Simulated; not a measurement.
Reactions of `B[Si](O)(F)OC`.

Calculated with an electronic-structure code (gas phase, PBE0-D4/def2-TZVP geometries, no zero-point term in ΔE). CCSD(T)/CBS is the MP2 limit (def2-TZVPP, def2-QZVPP) plus CCSD(T) − MP2 in def2-TZVPP, frozen cores. This one scheme is used for every species. Functionals use def2-TZVPP. Elements past krypton have def2 core potentials. For Sn outer-core shells are correlated without core-valence functions, which leaves a few kJ/mol of doubt a bond. Scalar relativity is left out up to krypton. Each species was taken in one conformer, which may not be the lowest. Close contacts that the SMILES don't draw, and that count in the energies: N···B 1.89 Å in `B1C=NC1`; N···B 1.93 Å in `BB1C=NC1`.

```json
{"reaction": "`B[Si](O)(F)OC` + `[SiH3]S` → `BS[SiH3]` + `CO[SiH](O)F`", "PBE-D4 (kJ/mol)": "-122", "CCSD(T)/CBS(def2) (kJ/mol)": "-124"}
{"reaction": "`B[Si](O)(F)OC` + `N=C(F)S` → `B/N=C(/F)S` + `CO[SiH](O)F`", "PBE-D4 (kJ/mol)": "-148", "CCSD(T)/CBS(def2) (kJ/mol)": "-141"}
{"reaction": "`B[Si](O)(F)OC` → `BOC` + `O[Si]F`", "PBE-D4 (kJ/mol)": "61", "CCSD(T)/CBS(def2) (kJ/mol)": "79"}
{"reaction": "`B[Si](O)(F)OC` + `C[NH][SnH2][OH]` → `C[N](C)[SnH2][OH]` + `B[Si](O)(O)F`", "PBE-D4 (kJ/mol)": "-26", "CCSD(T)/CBS(def2) (kJ/mol)": "-28"}
{"reaction": "`B[Si](O)(F)OC` + `B1C=NC1` → `BB1C=NC1` + `CO[SiH](O)F`", "PBE-D4 (kJ/mol)": "-24", "CCSD(T)/CBS(def2) (kJ/mol)": "-23"}
{"reaction": "`B[Si](O)(F)OC` + `[CH3][AlH][OH]` → `B[O][AlH][CH3]` + `CO[SiH](O)F`", "PBE-D4 (kJ/mol)": "-163", "CCSD(T)/CBS(def2) (kJ/mol)": "-171"}
{"reaction": "`B[Si](O)(F)OC` + `[OH][Zn][O][SiH3]` → `C[O][Zn][O][SiH3]` + `B[Si](O)(O)F`", "PBE-D4 (kJ/mol)": "10", "CCSD(T)/CBS(def2) (kJ/mol)": "12"}
{"reaction": "`B[Si](O)(F)OC` + `CN[SiH2]N` → `BN[SiH2]NC` + `CO[SiH](O)F`", "PBE-D4 (kJ/mol)": "-167", "CCSD(T)/CBS(def2) (kJ/mol)": "-171"}
{"reaction": "`B[Si](O)(F)OC` + `C=C=CN` → `BNC=C=C` + `CO[SiH](O)F`", "PBE-D4 (kJ/mol)": "-179", "CCSD(T)/CBS(def2) (kJ/mol)": "-185"}
```

Largest T1 diagnostic: 0.016, for `[OH][Zn][O][SiH3]`.

Wall times of runs on species here (4 to 14 atoms): PBE-D4/def2-TZVPP single point (21 runs), 0.9 to 3.7 s each on 2 to 4 threads, plus one NVIDIA H100 GPU for 2 of the runs; CCSD(T)/def2-QZVPP single point, 5 s on one NVIDIA H100 GPU, with 2 threads; PBE0-D4/def2-TZVP relaxation (21 runs), 6 s to 2.7 min each on 2 to 4 threads, plus one NVIDIA H100 GPU for 2 of the runs; PBE0-D4/def2-TZVP vibrational analysis (17 runs), 25 s to 3.3 min each on 2 to 4 threads, plus one NVIDIA H100 GPU for one of the runs. They ran on various AMD EPYC and Arm Neoverse processors (where recorded). Some hosts and some GPUs were shared with other jobs. The program was a development build.
